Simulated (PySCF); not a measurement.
A side-by-side comparison of computed properties.

First species: C₇H₉PS₂.
Z-matrix (Å and degrees, GFN2-xTB geometry), rows numbered from 1:
```
C 
C   1  1.4849
C   2  1.3282  1  124.43
P   3  1.8129  2  123.75  1    -3.40
S   4  1.9334  3  117.08  2   -70.04
C   4  1.8110  3  107.31  2    61.48
C   6  1.4196  4  122.78  3  -143.08
C   7  1.3537  6  112.23  4   179.31
S   8  1.7220  7  112.16  6    -0.16
C   6  1.3647  4  124.69  3    35.89
H   1  1.0908  2  110.25  3  -109.98
H   1  1.0890  2  110.05  3   131.38
H   1  1.0899  2  110.64  3    10.85
H   2  1.0843  1  116.02  3   179.32
H   3  1.0831  2  121.37  1  -178.50
H   4  1.4027  3   98.88  2   166.60
H   7  1.0761  6  122.81  4    -0.49
H   8  1.0719  7  128.64  6   179.72
H  10  1.0722  6  128.11  4     0.56
```

Second species: C₆H₁₂F₂S.
Atom-mapped SMILES: `[CH3:1][CH2:2][C@@H:3]([F:4])[CH2:5][S:6][C@H:7]([CH3:8])[F:9]` (hydrogens: H10, H11, H12 on C1; H13, H14 on C2; H15 on C3; H16, H17 on C5; H18 on C7; H19, H20, H21 on C8)

Levels: PBE0/pcSseg-1 for dipole moment, HOMO energy, LUMO energy and HOMO–LUMO gap; GFN2-xTB for rotational constant A and rotational constant C. Geometries: GFN2-xTB. All species are isolated and taken at one optimised geometry, non-relativistic unless stated. Electronic properties by PySCF.

Dipoles, sizes and rotational constants follow the conformer. The torsions of the flexible species, by atom-mapped SMILES:
- `[CH3:1]/[CH:2]=[CH:3]\[P@@H:4](=[S:5])[c:6]1[cH:7][cH:8][s:9][cH:10]1`: C2–C3–P4–S5 -70°, C3–P4–C6–C7 -143°
- `[CH3:1][CH2:2][C@@H:3]([F:4])[CH2:5][S:6][C@H:7]([CH3:8])[F:9]`: C1–C2–C3–F4 164°, C2–C3–C5–S6 165°, C3–C5–S6–C7 87°, C5–S6–C7–C8 -171°

Problem. Which of the two has the higher HOMO energy, and by how much?

Solution. The first: -6.48 eV against -6.82 eV, a difference of 0.34 eV.

Problem. Which of the two has the higher LUMO energy, and by how much?

Solution. The second: 0.70 eV against -1.15 eV, a difference of 1.85 eV.

Problem. Which of the two has the higher dipole moment, and by how much?

Solution. The first: 4.40 D against 1.81 D, a difference of 2.59 D.

Problem. Which has the higher rotational constant A?

Solution. The second: 2.749 GHz against 1.323 GHz, a difference of 1.426 GHz.

Problem. Which has the higher HOMO–LUMO gap?

Solution. The second: 7.52 eV against 5.33 eV, a difference of 2.19 eV.

Problem. Which of the two has the higher rotational constant C, and by how much?

Solution. The second: 0.591 GHz against 0.494 GHz, a difference of 0.097 GHz.

On the first: In atomic units the dipole is 1.73 e·bohr (1 au = 2.5417 D).

On the second: The dipole matches unit charges of opposite sign 0.38 Å apart (1 e·Å = 4.8032 D). A dipole of 1.81 D is allowed in C1, and pure rotational transitions are dipole-allowed.

Of two timed runs behind this (PBE0/pcSseg-1 NMR shielding; inputs of 19 to 21 atoms), the shorter took 40 s of wall time and the longer 2.9 min, on one thread (processor not recorded).
